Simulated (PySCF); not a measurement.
## Ionisation energy of Hs¹⁰⁰⁺ by level of theory

Hs¹⁰⁰⁺ [He] 2s2 2p4 [2p1/2^2 2p3/2^2, M_J = 2] → Hs¹⁰¹⁺ [He] 2s2 2p3 [2p1/2^2 2p3/2^1, M_J = 3/2], as a difference of total energies. All numbers are calculated (PySCF 2.14, the two-component X2C-1e Hamiltonian, in an uncontracted even-tempered set (15 s from 120 bohr⁻², ratio 2.4; 14 p from 150 bohr⁻², ratio 2.4; 5 d from 490 bohr⁻², ratio 2.6; 4 f from 740 bohr⁻², ratio 2.6)). Correlated levels: nothing frozen; the 24 highest virtual spinors dropped. "Screened" scales the spin-orbit matrix elements by Boettger's factors to mimic the two-electron term; Breit and QED terms are absent.

```
                    method  ionisation energy (eV)
           GHF (spin-free)                 39133.2
          GMP2 (spin-free)                 39135.3
 GHF (screened spin-orbit)                 37061.9
GMP2 (screened spin-orbit)                 37063.1
```

For this ion Breit and QED terms and the two-electron picture change, all absent here, outweigh the correlation shift from GHF to GMP2.

The spin-free rows relax to the high-spin LS determinant and lack the spin-orbit shift.

The labels give the starting determinants; with spin-orbit coupling the two ends relaxed to ⟨J²⟩ = 6.00, ⟨L²⟩ = 3.43, ⟨S²⟩ = 1.45 and ⟨J²⟩ = 3.75, ⟨L²⟩ = 2.71, ⟨S²⟩ = 1.48.

For comparison: 37000 ± 500 eV (theoretical estimate listed by NIST; NIST Atomic Spectra Database, ionization energies).
